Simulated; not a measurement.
Consider the redistribution: `CB(S)CCl` + `B[CH2][Zn][CH3]` → `BB(C)CCl` + `[CH3][Zn][CH2]S`.

Computed with an electronic-structure code on PBE0-D4/def2-TZVP structures; ΔE is electronic, products minus reactants. CBS: MP2 limit from def2 TZ/QZ plus the TZ coupled-cluster correction, frozen cores. Functionals use def2-TZVPP. Scalar relativity is left out up to krypton. One conformer a species, not always the lowest.

`CB(S)CCl`:

```xyz
11

C     0.310   -1.174   -1.003
B     0.385    0.010    0.023
S     1.973    0.523    0.632
C    -0.975    0.674    0.466
Cl   -0.916    1.933    1.728
H     1.264   -1.416   -1.473
H    -0.428   -0.988   -1.789
H    -0.030   -2.073   -0.475
H     1.527    1.477    1.475
H    -1.663   -0.096    0.823
H    -1.447    1.130   -0.408
```

`B[CH2][Zn][CH3]`:

```xyz
11

B    -1.369   -0.840   -1.312
C    -0.440    0.294   -1.615
Zn    0.344    0.259    0.228
C     1.201    0.352    1.964
H    -2.448   -0.638   -0.820
H    -1.016   -1.981   -1.456
H     0.439    0.134   -2.243
H    -0.822    1.316   -1.683
H     1.848   -0.515    2.121
H     0.453    0.365    2.760
H     1.811    1.254    2.055
```

`BB(C)CCl`:

Cartesian coordinates in Å:
```
B -1.291 -0.971 -0.623
B -0.111 0.050 -0.062
C -0.226 1.596 0.159
C 1.238 -0.663 0.308
Cl 1.127 -2.452 0.126
H -2.103 -1.474 0.102
H -1.382 -1.245 -1.787
H -0.876 2.100 -0.559
H -0.709 1.726 1.139
H 0.732 2.122 0.208
H 2.047 -0.326 -0.346
H 1.554 -0.462 1.335
```

`[CH3][Zn][CH2]S`:

```xyz
10

C     1.080    1.753    0.660
Zn   -0.063    0.221    0.342
C    -1.143   -1.356   -0.050
S    -0.356   -2.299   -1.394
H     0.804    2.590    0.014
H     1.001    2.088    1.697
H     2.126    1.505    0.464
H    -2.194   -1.175   -0.280
H    -1.112   -2.031    0.809
H    -0.143   -1.296   -2.262
```

| level | ΔE (kJ/mol) |
| --- | --- |
| ωB97M-V | 218.2 |
| CCSD/def2-TZVPP | 217.8 |

Problem. What does CCSD(T)/CBS give? (Estimate.)

Solution. The program gave: +219.0 kJ/mol. The listed levels differ from it by -0.8, -1.2 kJ/mol.

Largest T1 diagnostic among the species: 0.013.

In def2-TZVPP, CCSD(T) changes the Hartree–Fock value by +22.8 kJ/mol (the triples alone add +5.4 kJ/mol) and MP2 by +32.8 kJ/mol.

Wall times of runs on species here (10 to 12 atoms): PBE0-D4/def2-TZVPP single point (4 runs), 2.3 to 10 s each; B97M-V/def2-TZVPP single point, 8 s; wB97M-V/def2-TZVPP single point (4 runs), 9 to 30 s each; PBE0-D4/def2-TZVP relaxation (4 runs), 17 to 70 s each; PBE0-D4/def2-TZVP vibrational analysis, 3.1 min; CCSD(T)/def2-TZVPP single point (2 runs), 1.7 to 6 min each. They ran on 4 threads of various AMD EPYC and Intel Xeon processors. The hosts were shared, so the times are rough. The program was a development build.
